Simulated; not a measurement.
Cost and result for the atomization energy of CH$_{5}$FGeO$_{2}$, SMILES `C[O][GeH]([OH])[F]` (10 atoms, 9 bonds).

Z-matrix (Å, degrees):
```
C
O 1 1.413
H 1 1.097 2 112.1
H 1 1.096 2 112.0 3 122.2
H 1 1.091 2 107.6 3 -118.7
Ge 2 1.755 1 119.6 3 -60.6
F 6 1.723 2 102.3 1 178.7
O 6 1.756 2 111.7 1 -65.2
H 6 1.525 2 115.0 1 58.5
H 8 0.961 6 113.1 2 -57.4
```

Charge 0, multiplicity 1. Correlated methods include outer-core shells of Ge, which these sets cover unevenly. Scalar relativity is left out up to krypton. The geometry is a stationary point of PBE0-D4/def2-TZVP. It is one conformer, not always the lowest. Program: an electronic-structure code. All runs use 4 threads of a server CPU on a shared host. Times are those of one run each, without the atoms' runs, and a repeat can differ threefold. Electronic energies, without spin–orbit coupling; frozen cores. CCSD(T)/CBS adds CCSD(T) − MP2 in def2-TZVPP to the MP2 limit, and its time is that of the two runs behind it. T1 = 0.012. With those shells the extrapolation isn't a true limit. B3LYP takes the VWN-RPA correlation (the form of Gaussian; ORCA's B3LYP/G).

CCSD(T)/CBS is a level of theory with its own doubt, some kJ/mol a heavy atom from the limit and from the frozen cores, so smaller differences don't rank the functionals.

```csv
level,functions,wall time
revPBE-D4/def2-TZVPP,242,2.2 s
BLYP-D4/def2-TZVPP,242,2.2 s
BHLYP-D4/def2-TZVPP,242,3.5 s
B3LYP-D4/def2-TZVPP (with forces),242,5.5 s
B2PLYP/def2-TZVPP,242,6 s
r2SCANh-D4/def2-TZVPP,242,6 s
PBE-QIDH/def2-TZVPP,242,6.5 s
ωB97X-V/def2-TZVPP,242,8 s
CCSD(T)/def2-SVP,113,12 s
ωB97M-V/def2-TZVPP (with forces),242,13 s
MP2/def2-QZVPP,467,26 s
CCSD(T)/def2-TZVPP,242,4.8 min
CCSD(T)/CBS(def2),–,5.2 min
```

Task: What atomization energy does each give, and how far from CCSD(T)/CBS? (An estimate is asked.)

Result: the program gave:
| level | atomization (kJ/mol) | difference from CCSD(T)/CBS | per bond |
| --- | --- | --- | --- |
| revPBE-D4/def2-TZVPP | 3598.5 | -74.4 | -8.3 |
| BLYP-D4/def2-TZVPP | 3638.4 | -34.5 | -3.8 |
| BHLYP-D4/def2-TZVPP | 3487.1 | -185.8 | -20.6 |
| B3LYP-D4/def2-TZVPP (with forces) | 3623.7 | -49.2 | -5.5 |
| B2PLYP/def2-TZVPP | 3611.7 | -61.2 | -6.8 |
| r2SCANh-D4/def2-TZVPP | 3621.1 | -51.8 | -5.8 |
| PBE-QIDH/def2-TZVPP | 3609.9 | -63.0 | -7.0 |
| ωB97X-V/def2-TZVPP | 3663.4 | -9.5 | -1.1 |
| CCSD(T)/def2-SVP | 3423.8 | -249.1 | -27.7 |
| ωB97M-V/def2-TZVPP (with forces) | 3645.8 | -27.1 | -3.0 |
| MP2/def2-QZVPP | 3727.1 | 54.2 | 6.0 |
| CCSD(T)/def2-TZVPP | 3580.4 | -92.5 | -10.3 |
| CCSD(T)/CBS(def2) | 3672.9 | 0.0 | 0.0 |

From PBE to PBE0 (25 % exact exchange), in def2-TZVPP and without D4, the atomization energy moves by −93.3 kJ/mol: exact exchange takes away binding that semilocal exchange gives to molecules. In def2-TZVPP, CCSD(T) changes the Hartree–Fock value by +1026.6 kJ/mol (the triples alone add +60.7 kJ/mol) and MP2 changes it by +1117.9 kJ/mol; breaking electron pairs costs correlation energy, which Hartree–Fock lacks. The D4 term adds +27.8 kJ/mol with B3LYP and +14.6 kJ/mol with PBE0; it sums over pairs of atoms, weighted by their polarisabilities, and B3LYP, whose exchange is more repulsive, gets the larger term.

For some Ge, Se and Sn compounds the MP2-based and the directly extrapolated limit differ by 10 to 25 kJ/mol.
